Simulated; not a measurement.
Reaction (ligand exchange at a B–N bond): `O=C=NB(Cl)Cl` + H–F → `FB(Cl)Cl` + `N=C=O`

Gas-phase electronic energies from the program, PBE0-D4/def2-TZVP geometries. CBS: MP2 limit from def2 TZ/QZ plus the TZ coupled-cluster correction, frozen cores. This one scheme is used for every species. DFT in def2-TZVPP. B3LYP here is the variant with VWN-RPA as its local correlation; programs differ in this. One conformer a species, not always the lowest.

`O=C=NB(Cl)Cl`:

Cartesian coordinates in Å:
```
O -2.434 -1.071 -0.294
C -1.371 -0.705 -0.024
N -0.270 -0.378 0.331
B 0.876 0.396 0.091
Cl 0.982 1.446 -1.305
Cl 2.217 0.311 1.201
```

H–F:

Z-matrix (Å, degrees):
```
F
H 1 0.920
```

`FB(Cl)Cl`:

Cartesian coordinates in Å:
```
F -0.504 1.277 0.309
B -0.035 0.088 0.021
Cl 0.603 -0.212 -1.568
Cl -0.064 -1.154 1.238
```

`N=C=O`:

```xyz
4

N     0.612    0.278    0.366
C    -0.203   -0.383   -0.232
O    -0.891   -1.121   -0.806
H     0.482    1.226    0.672
```

Q: Is it downhill or uphill in electronic energy at CCSD(T)/CBS, and by how much? (Estimate.)

A: Computed: Downhill: ΔE = -32.4 kJ/mol.

Q: What do these levels give: B3LYP-D4, CAM-B3LYP-D4, r2SCANh, RPA@PBE/def2-TZVPP, HF/def2-TZVPP, SCS-MP2/def2-TZVPP? (Estimate.)

A: The calculation gave: B3LYP-D4 -35.8, CAM-B3LYP-D4 -40.7, r2SCANh -41.2, RPA@PBE/def2-TZVPP -39.6, HF/def2-TZVPP -46.8, SCS-MP2/def2-TZVPP -33.6 kJ/mol.

Largest T1 diagnostic among the species: 0.018.

At CCSD(T), def2-SVP lies −11.6 kJ/mol from the extrapolated value and def2-TZVPP −3.8 kJ/mol. Leaving LDA and LC-ωPBE aside and taking each functional with its dispersion term where it has one, the values, not all of them listed here, spread over 13.4 kJ/mol, from B97M-V to revPBE-D4. LDA lies +3.3 kJ/mol from PBE without D4. The D4 term adds +7.2 kJ/mol with B3LYP and +4.1 kJ/mol with PBE0; it sums over pairs of atoms, weighted by their polarisabilities, and B3LYP, whose exchange is more repulsive, gets the larger term.

Wall times of runs on species here (2 to 6 atoms): CCSD(T)/def2-SVP single point (4 runs), 0.15 to 2.4 s each; PBE-D4/def2-TZVPP single point (4 runs), 0.2 to 1.6 s each; CAM-B3LYP-D4/def2-TZVPP single point (4 runs), 0.2 to 2.2 s each; B3LYP-D4/def2-TZVPP single point (4 runs), 0.25 to 2.9 s each; CCSD(T)/def2-TZVPP single point (4 runs), 0.25 to 66 s each; PBE0-D4/def2-TZVP vibrational analysis (4 runs), 1.2 to 69 s each. They ran on 2 to 4 threads of Arm Neoverse V1 or Arm Neoverse V2 (where recorded). Some hosts were shared with other jobs. The program was a development build.
